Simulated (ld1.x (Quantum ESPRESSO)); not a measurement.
# Building the ultrasoft potential for phosphorus (P) (LDA (PZ), scalar-relativistic).

Input for ld1.x (Quantum ESPRESSO) 7.5:

```
&input
   title='P', zed=15., rel=1, dft='PZ', iswitch=3,
   config='[Ne] 3s2 3p3',
   nld=2, rlderiv=2.15, eminld=-3.0, emaxld=5.0, deld=0.02
 /
 &inputp
   pseudotype=3, tm=.true., lloc=-1, rcloc=1.90,
   nlcc=.true., new_core_ps=.true., rcore=1.30,
   which_augfun='PSQ', rmatch_augfun_nc=.true.,
   file_pseudopw='P.UPF', file_wfcaegen='ae.wfc', file_wfcncgen='nc.wfc', file_beta='beta', file_chi='chi', file_wfcusgen='us.wfc'
 /
4
3S  1  0   2.00   0.00  1.65  1.95  0.0
3S  1  0   0.00   1.30  1.65  1.95  0.0
3P  2  1   3.00   0.00  1.40  1.90  0.0
3P  2  1   0.00   0.10  1.40  1.90  0.0
 &test
   configts(1)='3s2 3p3'
 /
```

Command:

```bash
ld1.x < P.in > P.out
```

The program printed (shortened: banner, matrices, multipoles, cross overlaps and the repeated all-electron block are left out):

```
Program LD1 v.7.5
     --------------------------- All-electron run ----------------------------

     P
     scalar relativistic calculation

     atomic number is 15.00
     dft =PZ   lsd =0 sic =0 latt =0  beta=0.20 tr2=1.0E-14
     Exchange-correlation= PZ
                           (   1   1   0   0   0   0   0)
     mesh =1147 r(mesh) = 101.18493 a.u. xmin = -7.00 dx = 0.01250
     1 Ry =  13.60569312 eV, c = 137.03599908

     n l     nl                  e(Ry)          e(Ha)          e(eV)
     1 0     1S 1( 2.00)      -152.5886       -76.2943     -2076.0737
     2 0     2S 1( 2.00)       -12.7258        -6.3629      -173.1430
     2 1     2P 1( 6.00)        -9.1517        -4.5758      -124.5148
     3 0     3S 1( 2.00)        -1.0305        -0.5153       -14.0211
     3 1     3P 1( 3.00)        -0.4118        -0.2059        -5.6027

     final scf error:  8.3E-15 reached in  24 iterations

     Etot =    -681.573995 Ry,    -340.786998 Ha,   -9273.286620 eV

     Ekin =     683.095653 Ry,     341.547827 Ha,    9293.989829 eV
     Encl =   -1627.779203 Ry,    -813.889602 Ha,  -22147.064314 eV
     Eh   =     306.786442 Ry,     153.393221 Ha,    4174.042178 eV
     Exc  =     -43.676886 Ry,     -21.838443 Ha,    -594.254312 eV

     normalization and overlap integrals

     s(1S/1S) =  1.000000  <r> =   0.1039  <r2> =    0.0145  r(max) =   0.0675
     s(2S/2S) =  1.000000  <r> =   0.5220  <r2> =    0.3251  r(max) =   0.4187
     s(2P/2P) =  1.000000  <r> =   0.4863  <r2> =    0.2972  r(max) =   0.3515
     s(3S/3S) =  1.000000  <r> =   1.8935  <r2> =    4.1843  r(max) =   1.5557
     s(3P/3P) =  1.000000  <r> =   2.3728  <r2> =    6.7910  r(max) =   1.8302

     ------------------------ End of All-electron run ------------------------

     --------------------- Generating US pseudopotential ---------------------

      Generating local potential from pseudized AE potential:
      Matching radius rcloc =   1.9000

      Local pseudo, rcloc= 1.900 Estimated cut-off energy=     6.78 Ry

      Computing core charge for nlcc:

       r > 1.31 : true rho core
      Core charge pseudized with two Bessel functions
      Integrated core pseudo-charge :   1.84
      Wfc-us  3S rcutus= 1.948  Estimated cut-off energy=    12.50 Ry
      Wfc-us  3S rcutus= 1.948  Estimated cut-off energy=    20.44 Ry
      Wfc-us  3P rcutus= 1.900  Estimated cut-off energy=    20.85 Ry
      Wfc-us  3P rcutus= 1.900  Estimated cut-off energy=    21.89 Ry

     Q pseudized with Bessel functions
     Expected ecutrho=     131.0147 due to l1=  1   l2=  1

     ------------------- End of pseudopotential generation -------------------

     Computing logarithmic derivative in   2.13981
     Computing logarithmic derivative in   2.13981
     Computing the partial wave expansion
     R is outside the sphere for l=    0 j= 0.00
     R is outside the sphere for l=    0 j= 0.00
     R is outside the sphere for l=    1 j= 0.00
     R is outside the sphere for l=    1 j= 0.00

     ---------------------- Testing the pseudopotential ----------------------

     P
     scalar relativistic calculation

     atomic number is 15.00   valence charge is  5.00
     dft =PZ   lsd =0 sic =0 latt =0  beta=0.20 tr2=1.0E-14
     mesh =1147 r(mesh) = 101.18493 xmin = -7.00 dx = 0.01250

     n l     nl             e AE (Ry)        e PS (Ry)    De AE-PS (Ry)
     1 0     3S   1( 2.00)       -1.03053       -1.03053        0.00000
     2 1     3P   1( 3.00)       -0.41179       -0.41179        0.00000

     eps = 2.3E-15  iter =  3

     Etot =    -681.573995 Ry,    -340.786998 Ha,   -9273.286620 eV
     Etotps =   -15.104312 Ry,      -7.552156 Ha,    -205.504628 eV

     Ekin =       5.167558 Ry,       2.583779 Ha,      70.308213 eV
     Encl =     -26.377562 Ry,     -13.188781 Ha,    -358.885013 eV
     Ehrt =      10.408103 Ry,       5.204052 Ha,     141.609461 eV
     Ecxc =      -5.430896 Ry,      -2.715448 Ha,     -73.891110 eV
     (Ecc =      -2.169670 Ry,      -1.084835 Ha,     -29.519864 eV)
     Epseu=       1.128485 Ry,       0.564242 Ha,      15.353820 eV

     ---------------------- End of pseudopotential test ----------------------
```

Generation and configuration tests took about 0.68 s on one core of a shared server CPU.

Transferability test of the new file with ld1.x, input:

```
&input
   title='P', zed=15., rel=1, dft='PZ', iswitch=2,
   config='[Ne] 3s2 3p3'
 /
 &test
   file_pseudo='P.UPF', nconf=10,
   configts(1)='3s2 3p3',
   configts(2)='3s2 3p2',
   configts(3)='3s2 3p1',
   configts(4)='3s2 3p0',
   configts(5)='3s2 3p3.3',
   configts(6)='3s0 3p5',
   configts(7)='3s2 3p2.5',
   configts(8)='3s1 3p0',
   configts(9)='3s2 3p3', lsdts(9)=1,
   configts(10)='3s2 3p2', lsdts(10)=1
 /
```

```bash
ld1.x < P.test.in > P.test.out
```

Pseudopotential blocks of its output, shortened (energy terms left out):

```
     ---------------------- Testing the pseudopotential ----------------------

     n l     nl             e AE (Ry)        e PS (Ry)    De AE-PS (Ry)
     1 0     3S   1( 2.00)       -1.03053       -1.03053        0.00000
     2 1     3P   1( 3.00)       -0.41179       -0.41179        0.00000

     eps = 2.3E-15  iter =  3

     Etot =    -681.573995 Ry,    -340.786998 Ha,   -9273.286620 eV
     Etotps =   -15.104312 Ry,      -7.552156 Ha,    -205.504628 eV

     ---------------------- End of pseudopotential test ----------------------

          ---------------------- Testing the pseudopotential ----------------------

     n l     nl             e AE (Ry)        e PS (Ry)    De AE-PS (Ry)
     1 0     3S   1( 2.00)       -1.71439       -1.71431       -0.00007
     2 1     3P   1( 2.00)       -1.05150       -1.05141       -0.00009

     eps = 2.2E-16  iter =  7

     Etot =    -680.852182 Ry,    -340.426091 Ha,   -9263.465844 eV
     Etotps =   -14.382482 Ry,      -7.191241 Ha,    -195.683631 eV
     dEtot_ae =       0.721814 Ry
     dEtot_ps =       0.721830 Ry,   Delta E=      -0.000016 Ry

     ---------------------- End of pseudopotential test ----------------------

          ---------------------- Testing the pseudopotential ----------------------

     n l     nl             e AE (Ry)        e PS (Ry)    De AE-PS (Ry)
     1 0     3S   1( 2.00)       -2.50017       -2.49965       -0.00053
     2 1     3P   1( 1.00)       -1.79307       -1.79254       -0.00053

     eps = 4.4E-16  iter = 16

     Etot =    -679.437371 Ry,    -339.718686 Ha,   -9244.216371 eV
     Etotps =   -12.967861 Ry,      -6.483930 Ha,    -176.436731 eV
     dEtot_ae =       2.136624 Ry
     dEtot_ps =       2.136451 Ry,   Delta E=       0.000173 Ry

     ---------------------- End of pseudopotential test ----------------------
```

The test run then stopped with an error in chargeps: “negative rho”.
